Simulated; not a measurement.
`S[SiH2][SeH]` + `C[SiH](N)CS` → `SC[SiH2]S` + `C[SiH](N)[SeH]`  (redistribution)

Calculated with an electronic-structure code (gas phase, PBE0-D4/def2-TZVP geometries, no zero-point term in ΔE). CCSD(T)/CBS is the MP2 limit (def2-TZVPP, def2-QZVPP) plus CCSD(T) − MP2 in def2-TZVPP, frozen cores. DFT in def2-TZVPP. B3LYP here is the variant with VWN-RPA as its local correlation; programs differ in this. For Se outer-core shells are correlated without core-valence functions, which leaves a few kJ/mol of doubt a bond. Scalar relativity is left out up to krypton. One conformer a species, not always the lowest.

| level | ΔE (kJ/mol) | difference from CCSD(T)/CBS |
| --- | --- | --- |
| PBE-D4 | -4.2 | 2.5 |
| r2SCAN-D4 | -4.9 | 1.8 |
| PBE0-D4 | -4.7 | 2.0 |
| B3LYP-D4 | -5.3 | 1.4 |
| ωB97X-V | -5.3 | 1.4 |
| ωB97M-V | -5.3 | 1.4 |
| B2PLYP | -6.2 | 0.5 |
| PBE | -4.6 | 2.1 |
| r2SCAN | -5.1 | 1.6 |
| PBE0 | -5.0 | 1.7 |
| B3LYP | -5.6 | 1.1 |
| HF/def2-TZVPP | -7.9 | -1.2 |
| MP2/def2-TZVPP | -6.8 | -0.1 |
| SCS-MP2/def2-TZVPP | -6.9 | -0.2 |
| CCSD/def2-TZVPP | -6.2 | 0.5 |
| CCSD(T)/def2-TZVPP | -5.9 | 0.8 |
| HF/def2-QZVPP | -8.2 | -1.5 |
| MP2/def2-QZVPP | -7.4 | -0.7 |
| SCS-MP2/def2-QZVPP | -7.5 | -0.8 |
| HF/CBS(def2) | -8.2 | -1.5 |
| MP2/CBS(def2) | -7.7 | -1.0 |
| CCSD/CBS(def2) | -7.0 | -0.3 |
| CCSD(T)/CBS | -6.7 | 0 |

Largest T1 diagnostic among the species: 0.011.

CCSD(T)/CBS has its own doubt, a few kJ/mol and more with outer-core shells, so smaller differences from it don't rank the levels.

Wall times of runs on species here (7 to 14 atoms): PBE-D4/def2-TZVPP single point (4 runs), 2 to 3.5 s each; B3LYP-D4/def2-TZVPP single point (4 runs), 4.2 to 7.5 s each; MP2/def2-QZVPP single point (4 runs), 20 to 29 s each; CCSD(T)/def2-TZVPP single point (4 runs), 69 s to 6.8 min each. They ran on 2 to 4 threads of various Arm Neoverse and Intel Xeon processors. The hosts were shared with other jobs. The program was a development build.
